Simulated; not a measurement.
Consider the redistribution: `C[CH2][Ge][O]C` + `[CH3][AlH][Cl]` → `C[O][Ge][Cl]` + `C[CH2][AlH][CH3]`.

Calculated with an electronic-structure code (gas phase, PBE0-D4/def2-TZVP geometries, no zero-point term in ΔE). CCSD(T)/CBS is the MP2 limit (def2-TZVPP, def2-QZVPP) plus CCSD(T) − MP2 in def2-TZVPP, frozen cores. DFT in def2-TZVPP. B3LYP here is the variant with VWN-RPA as its local correlation; programs differ in this. HSE06 is defined as in plane-wave codes. For Ge outer-core shells are correlated without core-valence functions, which leaves a few kJ/mol of doubt a bond. Scalar relativity is left out up to krypton. One conformer a species, not always the lowest.

```json
{"level": "LDA (SPW92)", "ΔE (kcal/mol)": "5.0", "difference from CCSD(T)/CBS": "-3.3"}
{"level": "PBE-D4", "ΔE (kcal/mol)": "4.5", "difference from CCSD(T)/CBS": "-3.8"}
{"level": "revPBE-D4", "ΔE (kcal/mol)": "4.7", "difference from CCSD(T)/CBS": "-3.6"}
{"level": "BLYP-D4", "ΔE (kcal/mol)": "3.9", "difference from CCSD(T)/CBS": "-4.4"}
{"level": "r2SCAN-D4", "ΔE (kcal/mol)": "6.3", "difference from CCSD(T)/CBS": "-2.0"}
{"level": "B97M-V", "ΔE (kcal/mol)": "6.0", "difference from CCSD(T)/CBS": "-2.3"}
{"level": "B3LYP-D4", "ΔE (kcal/mol)": "5.0", "difference from CCSD(T)/CBS": "-3.3"}
{"level": "r2SCANh-D4", "ΔE (kcal/mol)": "6.6", "difference from CCSD(T)/CBS": "-1.7"}
{"level": "r2SCAN0-D4", "ΔE (kcal/mol)": "7.0", "difference from CCSD(T)/CBS": "-1.3"}
{"level": "HSE06-D4", "ΔE (kcal/mol)": "5.8", "difference from CCSD(T)/CBS": "-2.5"}
{"level": "BHLYP-D4", "ΔE (kcal/mol)": "6.4", "difference from CCSD(T)/CBS": "-1.9"}
{"level": "CAM-B3LYP-D4", "ΔE (kcal/mol)": "6.0", "difference from CCSD(T)/CBS": "-2.3"}
{"level": "ωB97M-V", "ΔE (kcal/mol)": "6.2", "difference from CCSD(T)/CBS": "-2.1"}
{"level": "B2PLYP", "ΔE (kcal/mol)": "6.4", "difference from CCSD(T)/CBS": "-1.9"}
{"level": "PBE-QIDH", "ΔE (kcal/mol)": "7.8", "difference from CCSD(T)/CBS": "-0.5"}
{"level": "PBE", "ΔE (kcal/mol)": "4.4", "difference from CCSD(T)/CBS": "-3.9"}
{"level": "revPBE", "ΔE (kcal/mol)": "4.3", "difference from CCSD(T)/CBS": "-4.0"}
{"level": "BLYP", "ΔE (kcal/mol)": "3.7", "difference from CCSD(T)/CBS": "-4.6"}
{"level": "r2SCAN", "ΔE (kcal/mol)": "6.3", "difference from CCSD(T)/CBS": "-2.0"}
{"level": "PBE0", "ΔE (kcal/mol)": "5.8", "difference from CCSD(T)/CBS": "-2.5"}
{"level": "B3LYP", "ΔE (kcal/mol)": "4.9", "difference from CCSD(T)/CBS": "-3.4"}
{"level": "r2SCANh", "ΔE (kcal/mol)": "6.6", "difference from CCSD(T)/CBS": "-1.7"}
{"level": "r2SCAN0", "ΔE (kcal/mol)": "7.0", "difference from CCSD(T)/CBS": "-1.3"}
{"level": "BHLYP", "ΔE (kcal/mol)": "6.4", "difference from CCSD(T)/CBS": "-1.9"}
{"level": "CAM-B3LYP", "ΔE (kcal/mol)": "6.0", "difference from CCSD(T)/CBS": "-2.3"}
{"level": "LC-ωPBE", "ΔE (kcal/mol)": "7.4", "difference from CCSD(T)/CBS": "-0.9"}
{"level": "HF/def2-SVP", "ΔE (kcal/mol)": "9.2", "difference from CCSD(T)/CBS": "0.9"}
{"level": "MP2/def2-SVP", "ΔE (kcal/mol)": "9.8", "difference from CCSD(T)/CBS": "1.5"}
{"level": "CCSD/def2-SVP", "ΔE (kcal/mol)": "9.7", "difference from CCSD(T)/CBS": "1.4"}
{"level": "CCSD(T)/def2-SVP", "ΔE (kcal/mol)": "9.4", "difference from CCSD(T)/CBS": "1.1"}
{"level": "MP2/def2-TZVPP", "ΔE (kcal/mol)": "8.8", "difference from CCSD(T)/CBS": "0.5"}
{"level": "SCS-MP2/def2-TZVPP", "ΔE (kcal/mol)": "8.5", "difference from CCSD(T)/CBS": "0.2"}
{"level": "CCSD/def2-TZVPP", "ΔE (kcal/mol)": "9.0", "difference from CCSD(T)/CBS": "0.7"}
{"level": "CCSD(T)/def2-TZVPP", "ΔE (kcal/mol)": "8.6", "difference from CCSD(T)/CBS": "0.3"}
{"level": "HF/def2-QZVPP", "ΔE (kcal/mol)": "8.0", "difference from CCSD(T)/CBS": "-0.3"}
{"level": "MP2/def2-QZVPP", "ΔE (kcal/mol)": "8.5", "difference from CCSD(T)/CBS": "0.2"}
{"level": "SCS-MP2/def2-QZVPP", "ΔE (kcal/mol)": "8.4", "difference from CCSD(T)/CBS": "0.1"}
{"level": "HF/CBS(def2)", "ΔE (kcal/mol)": "8.0", "difference from CCSD(T)/CBS": "-0.3"}
{"level": "MP2/CBS(def2)", "ΔE (kcal/mol)": "8.4", "difference from CCSD(T)/CBS": "0.1"}
{"level": "CCSD/CBS(def2)", "ΔE (kcal/mol)": "8.6", "difference from CCSD(T)/CBS": "0.3"}
{"level": "CCSD(T)/CBS", "ΔE (kcal/mol)": "8.3", "difference from CCSD(T)/CBS": "0"}
```

Largest T1 diagnostic among the species: 0.015.

Leaving LDA and LC-ωPBE aside and taking each functional with its dispersion term where it has one, the values spread over 3.9 kcal/mol, from BLYP-D4 to PBE-QIDH. At CCSD(T), def2-SVP lies +1.1 kcal/mol from the extrapolated value and def2-TZVPP +0.3 kcal/mol. From BLYP to BHLYP (50 % exact exchange), in def2-TZVPP and without D4, ΔE moves by +2.6 kcal/mol.

CCSD(T)/CBS has its own doubt, a few kJ/mol and more with outer-core shells, so smaller differences from it don't rank the levels.

Wall-clock times of runs on species here (7 to 13 atoms): revPBE-D4/def2-TZVPP single point (4 runs), 1.6 to 9 s each on 2 to 4 threads, plus one NVIDIA H100 GPU for one of the runs; PBE0-D4/def2-TZVPP single point (4 runs), 2 to 7.5 s each on 2 to 4 threads, plus one NVIDIA H100 GPU for one of the runs; CCSD(T)/def2-SVP single point (4 runs), 1.1 to 7.5 s each on 2 to 4 threads, plus one NVIDIA H100 GPU for one of the runs; r2SCANh-D4/def2-TZVPP single point (4 runs), 3.1 to 8.5 s each on 2 to 4 threads, plus one NVIDIA H100 GPU for one of the runs; LC-wPBE/def2-TZVPP single point, 10 s on one NVIDIA H100 GPU, with 2 threads; PBE0-D4/def2-TZVP vibrational analysis (4 runs), 58 s to 2.7 min each on 2 to 4 threads, plus one NVIDIA H100 GPU for one of the runs. They ran on AMD EPYC 7R13 or Intel Xeon at 2.8 GHz (where recorded). Some hosts and some GPUs were shared, and the program was a development build.
